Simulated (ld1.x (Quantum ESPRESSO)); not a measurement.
## Scattering properties, TM potential for gallium

* Element: gallium
* Generator: ld1.x (Quantum ESPRESSO) 7.5
* Type: norm-conserving Troullier–Martins (Kleinman–Bylander form)
* Functional: PBE
* Relativity: fully relativistic
* Frozen core: [Ar]
* Valence charge: 13
* Reference configuration: 3d10 4s1 4p2
* Partial waves: 4s (bound): rc 1.65 bohr; 4p (bound): rc 2.75 bohr; 3d (bound): rc 1.05 bohr
* Local potential: all-electron potential smoothed inside 1.00 bohr (lloc = -1)
* Core correction: a·sin(br)/r model core inside 1.10 bohr

Open shells are filled in proportion to 2j + 1 (rel_dist='average').

The phase is arctan(r·u′/u) with u = r·R(r), unwrapped; energies in Ry, scanned from -4 to 5 Ry. A pole is an energy at which the radial function vanishes at the test radius. The pseudo phase is shifted by a multiple of π to meet the all-electron one at the reference energy, and phase errors are pseudo minus all-electron; the curves can meet again beyond the range given. Levels narrower than the energy grid can be missing from the lists of poles.

| channel | radius (bohr) | reference energy (Ry) | poles, all-electron | poles, pseudo | unbroken range about the reference energy with phases within 0.05 rad | phase error 1 Ry above the reference energy (rad) |
| --- | --- | --- | --- | --- | --- | --- |
| s | 3.00 | -0.74 | -0.17 | -0.17, 4.83 | below 1.7 | -0.001 |
| p1/2 | 3.00 | -0.25 | 0.73 | 0.66, 1.59 | below 0.9 | -0.025 |
| p3/2 | 3.00 | -0.24 | 0.77 | 0.68, 1.42 | below 0.8 | -0.035 |
| d3/2 | 3.00 | -1.57 | -1.55, 2.40 | -1.55, 2.43 | below 4.3 | +0.000 |
| d5/2 | 3.00 | -1.53 | -1.52, 2.41 | -1.52, 2.44 | below 4.3 | +0.000 |

Note: ghost state, extra bound levels that the all-electron valence spectrum of the same l lacks: s at -119.7 eV. A true bound ghost makes a file unfit for plane-wave use.

Phases in the d3/2 channel:

```tsv
E (Ry)	all-electron	pseudo
-4.00	1.405	1.405
-3.76	1.400	1.400
-3.52	1.394	1.394
-3.28	1.388	1.388
-3.04	1.381	1.381
-2.80	1.373	1.373
-2.56	1.364	1.364
-2.32	1.353	1.353
-2.08	1.338	1.338
-1.84	1.316	1.316
-1.60	1.091	1.091
-1.36	-1.810	-1.810
-1.12	-1.846	-1.846
-0.88	-1.877	-1.877
-0.64	-1.915	-1.914
-0.40	-1.964	-1.964
-0.16	-2.036	-2.035
0.08	-2.149	-2.147
0.32	-2.350	-2.346
0.56	-2.755	-2.745
0.80	-3.451	-3.435
1.04	-4.030	-4.018
1.28	-4.323	-4.316
1.52	-4.478	-4.473
1.76	-4.572	-4.567
2.00	-4.636	-4.632
2.24	-4.685	-4.681
2.48	-4.725	-4.721
2.72	-4.761	-4.756
2.96	-4.796	-4.790
3.20	-4.832	-4.825
3.44	-4.872	-4.863
3.68	-4.922	-4.909
3.92	-4.991	-4.971
4.16	-5.096	-5.061
4.40	-5.287	-5.215
4.64	-5.710	-5.532
4.88	-6.532	-6.227
```

The calculation behind this needed 2.8 s of wall time on one thread (processor not recorded).
